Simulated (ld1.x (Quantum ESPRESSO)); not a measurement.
# Pa TM: all-electron and pseudo phase curves

ld1.x (Quantum ESPRESSO) 7.5 input, shortened:

```
&input
   title='Pa', zed=91., rel=2, dft='PBESOL', iswitch=3,
   config='[Rn] 5f2 6d0 7s0 7p0', rel_dist='average'
 /
 &inputp
   pseudotype=2, tm=.true., lloc=0,
   nlcc=.true., rcore=1.40
 /
4
6P  2  1   6.00   0.00  2.75  2.75  0.0
6D  3  2   0.00   0.00  3.75  3.75  0.0
5F  4  3   2.00   0.00  1.80  1.80  0.0
6S  1  0   2.00   0.00  2.05  2.05  0.0
 &test
   configts(1)='5f2 6s2 6p6 6d0 7s0 7p0'
 /
```

Open shells are filled in proportion to 2j + 1 (rel_dist='average').

The phase is arctan(r·u′/u) with u = r·R(r), unwrapped; energies in Ry, scanned from -7 to 5 Ry. A pole is an energy at which the radial function vanishes at the test radius. The pseudo phase is shifted by a multiple of π to meet the all-electron one at the reference energy, and phase errors are pseudo minus all-electron; the curves can meet again beyond the range given. Levels narrower than the energy grid can be missing from the lists of poles. n/a: not evaluated, since a narrow level or a reset projector energy made the automatic matching unsafe.

Task: For each channel, where are the poles, and over which energies does the pseudopotential scatter like the atom?

Result:

```json
{"channel": "s", "radius (bohr)": "4.04", "reference energy (Ry)": "-4.97", "poles, all-electron": "-0.94, 3.09", "poles, pseudo": "-1.14, 2.02", "unbroken range about the reference energy with phases within 0.05 rad": "n/a", "phase error 1 Ry above the reference energy (rad)": "n/a"}
{"channel": "p1/2", "radius (bohr)": "4.04", "reference energy (Ry)": "-3.72", "poles, all-electron": "-3.70, -0.28, 3.91", "poles, pseudo": "-3.70, -0.34, 4.00", "unbroken range about the reference energy with phases within 0.05 rad": "below -1.5", "phase error 1 Ry above the reference energy (rad)": "-0.000"}
{"channel": "p3/2", "radius (bohr)": "4.04", "reference energy (Ry)": "-3.09", "poles, all-electron": "-3.06, 0.17, 4.60", "poles, pseudo": "-3.06, -0.02, 3.57", "unbroken range about the reference energy with phases within 0.05 rad": "below -1.4", "phase error 1 Ry above the reference energy (rad)": "-0.002"}
{"channel": "d3/2", "radius (bohr)": "4.04", "reference energy (Ry)": "-1.64", "poles, all-electron": "-1.46, 1.57", "poles, pseudo": "-1.46, 1.39", "unbroken range about the reference energy with phases within 0.05 rad": "below -0.3", "phase error 1 Ry above the reference energy (rad)": "-0.010"}
{"channel": "d5/2", "radius (bohr)": "4.04", "reference energy (Ry)": "-1.58", "poles, all-electron": "-1.38, 1.70", "poles, pseudo": "-1.38, 1.46", "unbroken range about the reference energy with phases within 0.05 rad": "below -0.3", "phase error 1 Ry above the reference energy (rad)": "-0.012"}
{"channel": "f5/2", "radius (bohr)": "4.04", "reference energy (Ry)": "-1.80", "poles, all-electron": "-1.78, 0.55, 4.04", "poles, pseudo": "-1.78, 0.54, 4.12", "unbroken range about the reference energy with phases within 0.05 rad": "the whole range", "phase error 1 Ry above the reference energy (rad)": "-0.004"}
{"channel": "f7/2", "radius (bohr)": "4.04", "reference energy (Ry)": "-1.75", "poles, all-electron": "-1.73, 0.58, 4.09", "poles, pseudo": "-1.73, 0.57, 4.16", "unbroken range about the reference energy with phases within 0.05 rad": "the whole range", "phase error 1 Ry above the reference energy (rad)": "-0.005"}
```

A Bessel basis up to 400 Ry misses an occupied level by 0.84 Ry, so cutoffs and ghosts were not judged.

Phases in the p1/2 channel:

```
E (Ry)  all-electron  pseudo
 -7.00         1.464   1.464
 -6.74         1.461   1.461
 -6.48         1.458   1.458
 -6.22         1.455   1.455
 -5.96         1.451   1.451
 -5.70         1.447   1.447
 -5.44         1.443   1.443
 -5.18         1.438   1.438
 -4.92         1.433   1.433
 -4.66         1.426   1.426
 -4.40         1.419   1.418
 -4.14         1.408   1.408
 -3.88         1.387   1.387
 -3.62        -1.715  -1.715
 -3.36        -1.749  -1.749
 -3.10        -1.769  -1.769
 -2.84        -1.791  -1.791
 -2.58        -1.820  -1.821
 -2.32        -1.862  -1.863
 -2.06        -1.930  -1.933
 -1.80        -2.065  -2.073
 -1.54        -2.436  -2.475
 -1.28        -3.607  -3.704
 -1.02        -4.340  -4.375
 -0.76        -4.559  -4.577
 -0.50        -4.659  -4.672
 -0.24        -4.721  -4.733
  0.02        -4.770  -4.781
  0.28        -4.815  -4.827
  0.54        -4.865  -4.881
  0.80        -4.932  -4.956
  1.06        -5.045  -5.089
  1.32        -5.303  -5.418
  1.58        -6.171  -6.454
  1.84        -7.214  -7.297
  2.10        -7.530  -7.553
  2.36        -7.654  -7.662
  2.62        -7.721  -7.723
  2.88        -7.763  -7.763
  3.14        -7.794  -7.792
  3.40        -7.817  -7.814
  3.66        -7.837  -7.833
  3.92        -7.855  -7.849
  4.18        -7.871  -7.864
  4.44        -7.888  -7.879
  4.70        -7.905  -7.893
  4.96        -7.924  -7.908
```

Timing: the run behind this took 20 s of wall time on one thread (processor not recorded).
